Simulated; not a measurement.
Ideal-gas functions of CH3Cl2OTa, SMILES `[CH3][Ta](=[O])([Cl])[Cl]` at 400 K and 1 bar, from a frequency run at PBE0-D4/def2-TZVP.

Molar mass 282.89 g/mol, point group Cs (symmetry number 1), electronic degeneracy 1, moments of inertia 214.438, 346.645, 416.369 u Å². Harmonic wavenumbers (cm⁻¹, unscaled): 96, 120, 124, 137, 218, 221, 394, 408, 544, 548, 641, 1027, 1201, 1405, 1410, 3027, 3119, 3123.

Use S(trans) = R[1.5 ln M + 2.5 ln T − 1.1517]; rotational temperatures θ = 24.2544 K / I; S(rot) = R[ln(√π/σ · √(T³/θAθBθC)) + 1.5]; for each mode x = 1.438777 ν̃/T, S = R[x/(eˣ − 1) − ln(1 − e⁻ˣ)] and H = RT x/(eˣ − 1); 1 cm⁻¹ = 0.0119627 kJ/mol; R = 8.31446 J/(mol·K).

**Question.** By hand: the entropy, in J/(mol·K).

**Answer.** Translation 185.4. Rotation: θ = 0.1131, 0.07, 0.0583 K, giving 123.9. Vibration, mode by mode: 17.20, 15.36, 15.10, 14.28, 10.55, 10.44, 6.08, 5.83, 3.94, 3.90, 3.00, 0.99, 0.60, 0.32, 0.32, 0.00, 0.00, 0.00, in all 107.9. Electronic 0.0. Sum 417.2 J/(mol·K).

**Question.** By hand: H − E and G − E in kJ/mol, counted from the electronic energy.

**Answer.** Zero-point energy ½ × 17763 × 0.0119627 = 106.2; thermal vibration 21.7; translation, rotation and pV give 4 RT = 13.3. H − E = 141.2 kJ/mol, and G − E = 141.2 − 400 × 417.2/1000 = -25.7 kJ/mol.

Vibration gives 26 % of the entropy, 61.9 J/(mol·K) of it from the modes under 150 cm⁻¹: soft modes count most, and the harmonic formula is weakest for them.

Wall times of runs on this molecule (8 atoms): PBE0-D4/def2-TZVP relaxation, 30 s; PBE0-D4/def2-TZVP vibrational analysis, 2.3 min. They ran on 4 threads of Arm Neoverse V1. The hosts were shared with other jobs. The program was a development build.
